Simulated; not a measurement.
Two isomers of C2H8OSSi: A = `COCS[SiH3]`, B = `[SiH3]OCCS`.

Calculated with an electronic-structure code (gas phase, PBE0-D4/def2-TZVP geometries, no zero-point term in ΔE). CCSD(T)/CBS is the MP2 limit (def2-TZVPP, def2-QZVPP) plus CCSD(T) − MP2 in def2-TZVPP, frozen cores. DFT in def2-TZVPP. B3LYP here is the variant with VWN-RPA as its local correlation; programs differ in this. Each species was taken in one conformer, which may not be the lowest.

A:

Z-matrix (Å, degrees):
```
C
O 1 1.409
H 1 1.089 2 106.9
H 1 1.098 2 110.9 3 -119.1
H 1 1.095 2 111.2 3 119.6
C 2 1.384 1 114.1 3 177.8
S 6 1.840 2 115.1 1 68.8
H 6 1.097 2 112.1 1 -50.6
H 6 1.090 2 106.9 1 -170.7
Si 7 2.133 6 97.9 2 55.6
H 10 1.484 7 105.8 6 166.1
H 10 1.485 7 112.7 6 -74.8
H 10 1.487 7 109.7 6 46.9
```

B:

```xyz
13

Si    1.4165   -1.5170   -1.1277
O     0.0263   -0.7637   -0.6748
C     0.0144    0.3654    0.1726
C    -1.4193    0.7997    0.3777
S    -1.5556    2.2772    1.4071
H     2.3088   -0.5805   -1.8657
H     2.1554   -2.0180    0.0649
H     1.0164   -2.6451   -1.9989
H     0.5893    1.1908   -0.2654
H     0.4709    0.1220    1.1417
H    -2.0122   -0.0146    0.7957
H    -1.8637    1.0705   -0.5824
H    -1.1472    1.7132    2.5553
```

(1) Which isomer does CCSD(T)/CBS put lower? Give the gap. (Best estimate.)

(2) Give E(B) − E(A) in kcal/mol with B3LYP, r2SCAN-D4, ωB97M-V, HF/def2-TZVPP, B2PLYP, CCSD/def2-TZVPP, MP2/def2-TZVPP. (An estimate is asked.)

Largest T1 diagnostic: 0.012.

## Answers

(1) The calculation gave: B, by 16.6 kcal/mol.

(2) Computed: B3LYP -16.2, r2SCAN-D4 -13.8, ωB97M-V -15.8, HF/def2-TZVPP -20.4, B2PLYP -16.6, CCSD/def2-TZVPP -17.7, MP2/def2-TZVPP -17.0. None reverses the order clearly.

In def2-TZVPP, CCSD(T) changes the Hartree–Fock value by +3.7 kcal/mol (the triples alone add +1.1 kcal/mol) and MP2 changes it by +3.4 kcal/mol. From PBE to PBE0 (25 % exact exchange), in def2-TZVPP and without D4, E(B) − E(A) moves by −1.8 kcal/mol.

Wall-clock times of runs on species here (13 atoms): PBE0-D4/def2-TZVPP single point (2 runs), 3.3 to 4.9 s each; r2SCAN-D4/def2-TZVPP single point (2 runs), 4.5 to 7.5 s each; wB97M-V/def2-TZVPP single point (2 runs), 11 to 19 s each; MP2/def2-QZVPP single point (2 runs), 27 to 41 s each; CCSD(T)/def2-TZVPP single point (2 runs), 3.1 to 5.9 min each; PBE0-D4/def2-TZVP vibrational analysis, 4.7 min. They ran on 4 threads of AMD EPYC 7R43 (where recorded). Some hosts were shared, and the program was a development build.
